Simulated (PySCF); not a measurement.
Frontier orbitals and the lowest excitations

C₅H₉NOSi.
Z-matrix (Å and degrees, PBE0-D3(BJ)/def2-SVP geometry), rows numbered from 1:
```
C 
N   1  1.4381
C   2  1.3774  1  126.56
C   3  1.3747  2  108.33  1   176.80
C   4  1.4253  3  107.66  2    -0.26
C   2  1.3655  1  124.85  3   175.86
O   6  1.3457  2  118.10  1     3.27
Si  7  1.6817  6  124.44  2  -178.97
H   1  1.0975  2  109.43  3   153.18
H   1  1.1027  2  111.84  3   -86.80
H   1  1.0983  2  109.58  3    33.89
H   3  1.0874  2  120.56  1    -3.46
H   4  1.0880  3  125.86  2   179.27
H   5  1.0883  4  127.46  3   179.52
H   8  1.4920  7  110.11  6    59.80
H   8  1.4857  7  104.89  6   179.30
H   8  1.4921  7  110.32  6   -61.17
```

Theory: PySCF, TDDFT wB97X-D/def2-SVPD, vertical, gas phase, core orbitals frozen in the response.

Frontier orbitals with the atoms that hold most of them (Löwdin shares over 4%, at most four atoms; ? is withheld):

```json
{"orbital": "HOMO-3", "ε (eV)": "-11.36", "atoms": "O7 33%, Si8 20%, H16 12%, H15 10%"}
{"orbital": "HOMO-2", "ε (eV)": "-11.25", "atoms": "Si8 24%, O7 23%, H17 18%, H15 12%"}
{"orbital": "HOMO-1", "ε (eV)": "-8.59", "atoms": "N2 28%, C5 24%, C4 23%, C6 6%"}
{"orbital": "HOMO", "ε (eV)": "?", "atoms": "?"}
{"orbital": "LUMO", "ε (eV)": "1.78", "atoms": "?"}
{"orbital": "LUMO+1", "ε (eV)": "2.13", "atoms": "Si8 53%, H16 10%, H15 8%, H17 8%"}
{"orbital": "LUMO+2", "ε (eV)": "2.67", "atoms": "C1 25%, Si8 12%, H10 12%, H11 11%"}
```

**Question.** Give the leading atoms of the HOMO.

**Answer.** C3 (bonded to C, N and H) 26%; C6 (bonded to C, N and O) 19%; C5 (bonded to 2 C and H) 15%; C4 (bonded to 2 C and H) 14%.

**Question.** Which atoms hold the LUMO, and with what shares?

**Answer.** Si8 (bonded to O and 3 H) 36%; O7 (bonded to C and Si) 12%; H17 (bonded to Si) 11%; H15 (bonded to Si) 11%. By element: silicon 36%, hydrogen 22% or more, oxygen 12%.

**Question.** What is the HOMO energy, and the HOMO–LUMO gap?

**Answer.** ε(HOMO) = -7.37 eV; the gap is 9.16 eV (0.3365 hartree).

**Question.** The HOMO–LUMO gap is 9.16 eV. Where does the response calculation put the lowest singlet, and from which orbitals?

**Answer.** S1 is at 5.34 eV (f = 0.0002), 3.81 eV below the gap, made of HOMO→LUMO (87%). 

Next come S2 at 6.05 eV (f 0.168), HOMO→LUMO+3 (48%), HOMO→LUMO+2 (22%), HOMO→LUMO+1 (12%); S3 at 6.12 eV (f 0.057), HOMO→LUMO+3 (33%), HOMO→LUMO+1 (32%), HOMO→LUMO+5 (12%); S4 at 6.43 eV (f 0.0074), HOMO→LUMO+4 (64%), HOMO→LUMO+2 (20%); S5 at 6.53 eV (f 0.029), HOMO→LUMO+2 (32%), HOMO→LUMO+1 (30%), HOMO→LUMO+4 (18%).

The run took about 2.4 min of CPU time (one thread, shared machine).

One conformer stands for the species.
